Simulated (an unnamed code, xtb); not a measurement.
Final energies of C2H8Cl2Si2 (drawn as C[SiH2][Si](C)(Cl)Cl), multiplicity 1 in kcal/mol relative to the start "all coordinates scaled by 1.20", each level at its own relaxed geometry (xtb for GFN2-xTB, else the unnamed code in def2-TZVP; the unnamed code runs restricted). Saddle points were followed down their imaginary modes. A star marks a level that ends at another structure (bonds, symmetry or shape) than B3LYP (VWN5)-D3(BJ). These are local relaxations, not a global search.

The structure taken as zero, at B3LYP (VWN5)-D3(BJ)/def2-TZVP:

```xyz
14

C      2.0456     0.5227    -0.7028
Si     1.1200    -0.9395     0.0321
Si    -0.9264    -0.2234     0.9114
C     -2.1509     0.4520    -0.3179
Cl    -1.8259    -1.7960     1.9236
Cl    -0.5144     1.2789     2.2909
H      1.4830     0.9685    -1.5255
H      2.2058     1.2915     0.0551
H      3.0190     0.2131    -1.0880
H      0.8475    -1.9687    -1.0045
H      1.8942    -1.5671     1.1300
H     -1.7225     1.3058    -0.8472
H     -3.0600     0.7790     0.1898
H     -2.4154    -0.3166    -1.0471
```
Charge 0, spin multiplicity 1.

Some of these ends are very flat (a mode under 20 cm⁻¹), so their symmetry is not resolved and earns no star.

| start | ends at B3LYP (VWN5)-D3(BJ) as | GFN2-xTB | B3LYP (VWN5)-D3(BJ) |
|---|---|---|---|
| positions of Si3 and Cl6 exchanged | unit of C2H8Si + Cl2Si held by a long Si···H bond of 1.99 Å, C[SiH2]C.Cl[Si]Cl (C1) | 54.7* | 28.2 |
| all coordinates scaled by 1.20 | same bonds (C1) | 0.0 | 0.0 |
| positions of Si2 and C4 exchanged | CC[Si]([SiH3])(Cl)Cl (C1) | -3.2 | 11.5 |

* positions of Si3 and Cl6 exchanged, GFN2-xTB: complex of CH5ClSi2 + CH3Cl (closest contact H···H 2.6 Å), CCl.C[SiH2][Si]Cl (C1).

positions of Si3 and Cl6 exchanged at B3LYP (VWN5)-D3(BJ): On the way the run lingered on a plateau 5.88 kcal/mol above its end.
